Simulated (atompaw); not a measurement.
**What the settings do to the PAW (atompaw) potential of francium (Fr)**

Base potential:

| Item | Value |
| --- | --- |
| Element | francium |
| Generator | atompaw 4.2.0.5 |
| Type | PAW |
| Functional | PBE |
| Relativity | scalar-relativistic |
| Frozen core | [Xe] 4f14 5d10 |
| Valence charge | 9 |
| Reference configuration | 6s2 6p6 7s1 7p0 |
| Partial waves | 6s (bound): rc 1.95 bohr; 7s (bound): rc 3.00 bohr; 6p (bound): rc 3.00 bohr; 7p (bound, empty): rc 3.00 bohr; 6d channel at 0.1 Ry: rc 3.00 bohr; 6d channel at 1.25 Ry: rc 3.00 bohr |
| Local potential | bessel scheme, radius 3.00 bohr |
| Core correction | smooth core density matched at 1.55 bohr |
| Augmentation charge | besselshape compensation charge, radius 2.75 bohr; PAW radius 3.00 bohr; waves and projectors: custom rrkj gramschmidtortho |

All-electron outer shells of the reference configuration (PBE, scalar-relativistic, ld1.x):

```csv
shell,level (eV),outermost node (bohr),outermost maximum (bohr)
5d,-57.62,0.47,0.90
6s,-28.45,0.88,1.58
6p,-12.21,1.01,1.93
7s,-2.17,2.12,4.58
7p,-0.61,2.81,7.00
```

Cutoffs, loose and tight: the cutoffs (Ry, on a coarse ladder) from which the occupation-weighted sum of valence levels, in a spherical-Bessel basis at the reference potential, stays within 10 and 1 mRy of its value at 400 Ry. They see the waves, projectors and local potential, not the compensation charge or the core. A dash means not determined.

A true bound ghost makes a file unfit for plane-wave use even where its test errors are small: the radial tests pick states by their node count and pass the ghost by.

| change | outcome | cutoff, loose | cutoff, tight | bound ghosts |
| --- | --- | --- | --- | --- |
| base | generated | 8 Ry | 18 Ry | none |
| augmentation besselshape compensation charge, radius 2.75 bohr; PAW radius 3.00 bohr; waves and projectors: custom rrkj vanderbiltortho | generated | 8 Ry | 18 Ry | none |
| wave 7s (bound): rc 3.00 bohr becomes 7s (bound): rc 2.94 bohr | generated | 8 Ry | 18 Ry | none |
| local potential bessel scheme, radius 1.36 bohr | generated | 8 Ry | 15 Ry | s |
| local potential ultrasoft scheme with l = 3 at 0 Ry, radius 3.00 bohr | failed: atompaw: The overlap operator has at least one negative eigenvalue! | – | – | – |
| all radii scaled by about 0.73 (s 1.42, p 2.18, d 2.18 bohr); local potential bessel scheme, radius 2.18 bohr; augmentation besselshape compensation charge, radius 2.00 bohr; PAW radius 2.18 bohr; waves and projectors: custom rrkj gramschmidtortho; core correction smooth core density matched at 1.12 bohr | failed: atompaw: The overlap operator has at least one negative eigenvalue! | – | – | – |
| augmentation sinc compensation charge, radius 2.75 bohr; PAW radius 3.00 bohr; waves and projectors: custom rrkj gramschmidtortho | generated | 8 Ry | 18 Ry | none |

Time and hardware: 7 timed runs behind this (2 unconverged or failed) lasted 2 to 2.4 min of wall time each (median 2.2 min), on one thread (processor not recorded).
